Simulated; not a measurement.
Cu(AsMe3)(CN) (C4H9AsCuN), relaxed as a singlet with RKS r2SCAN-D4/def2-SVP, starting from the GFN2-xTB geometry. Force threshold 0.02 eV/Å.

Start:

```xyz
16

Cu    1.5432    1.7708    0.0865
As    0.0060    0.0175    0.0007
C    -1.7215    0.2925    0.8701
C    -0.5659   -0.5796   -1.7693
C     0.5557   -1.6779    0.7998
H    -2.3509   -0.5916    0.7518
H    -2.2272    1.1542    0.4303
H    -1.5746    0.4881    1.9336
H    -1.0396    0.2449   -2.3051
H     0.2988   -0.9106   -2.3468
H    -1.2753   -1.4048   -1.6827
H     1.4564   -2.0476    0.3062
H     0.7810   -1.5343    1.8581
H    -0.2377   -2.4210    0.7007
C     2.7888    3.1721    0.1604
N     3.5628    4.0272    0.2058
```

**Question.** Estimate the energy that the relaxation releases and the steps that it takes.

**Answer.** 0.05 eV, in 5 steps; 12 s on 2 threads of AMD EPYC 7R13 on a shared host and a share (18 GiB) of an NVIDIA H100 80GB HBM3. No frequencies were taken in this run, so the end may be a saddle point.

**Question.** Does the start keep its bonding and symmetry?

**Answer.** By distances, no bond broke or formed. The bond that changes most is Cu1–As2, from 2.33 to 2.28 Å (atoms count from 1). Point group C3v at the start, C3v at the end, both within 0.05 Å.

**Question.** Predict the relaxed structure.

**Answer.** 
```xyz
16

Cu    1.506    1.721    0.087
As    0.006    0.011    0.001
C    -1.709    0.304    0.872
C    -0.556   -0.569   -1.770
C     0.561   -1.675    0.800
H    -2.350   -0.584    0.768
H    -2.205    1.173    0.415
H    -1.544    0.518    1.938
H    -1.022    0.275   -2.299
H     0.324   -0.896   -2.342
H    -1.275   -1.399   -1.693
H     1.472   -2.032    0.298
H     0.789   -1.515    1.864
H    -0.235   -2.428    0.702
C     2.731    3.110    0.157
N     3.506    3.987    0.202
```
Bond lengths: 3 × As–C 1.95 Å; 1 × As–Cu 2.28 Å; 1 × C–Cu 1.85 Å; 1 × C–N 1.17 Å; 9 × C–H 1.10 Å.
